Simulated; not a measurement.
Relaxation path of C2H7Si2 (charge -1) (drawn as C/[Si-]=[SiH]/C). Level of theory: PBE-D3(BJ)/def2-TZVPD, restricted.

SMILES: C/[SiH]=[Si-]/C
```xyz
11

Si     0.7789    -0.3074    -0.1909
Si    -0.9250     0.6197     0.3973
C     -2.5816    -0.0792    -0.1030
C      2.4404     0.3843     0.3047
H      0.7054    -1.5266    -1.0091
H     -2.6830    -1.1097     0.2950
H     -2.6538    -0.1016    -1.2098
H     -3.3911     0.5580     0.3082
H      2.9924    -0.3726     0.8987
H      2.2960     1.2995     0.9151
H      3.0215     0.6356    -0.6061
```
Charge -1, spin multiplicity 1.

Energy above the end point at the optimiser's evaluations (trial steps that it rejected included):

| evaluation | kcal/mol |
|---|---|
| 1 | 17.45 |
| 2 | 3.29 |
| 3 | 0.26 |
| 4 | 0.09 |
| 5 | 0.02 |
| 6 | 0.01 |
| 7 | 0.00 |
| 8 | 0.00 |

Distances along the way (Å):

```csv
evaluation,Si1–Si2,Si2–C3,Si1–H5
1,2.03,1.87,1.47
2,2.18,1.91,1.50
3,2.21,1.98,1.53
5,2.21,1.98,1.53
6,2.21,1.99,1.53
8,2.21,1.99,1.53
```

Outcome: the intended bonds are there; first-order saddle, 123i cm⁻¹ (Cs). The symmetry of the start probably held the run here. Following the imaginary mode down leads 0.88 kcal/mol lower, to a minimum (same bonds; Cs). Another start of this set ends 9.30 kcal/mol lower than that end (bonds 4 C–H, 4 C–Si, 3 H–Si; Cs).
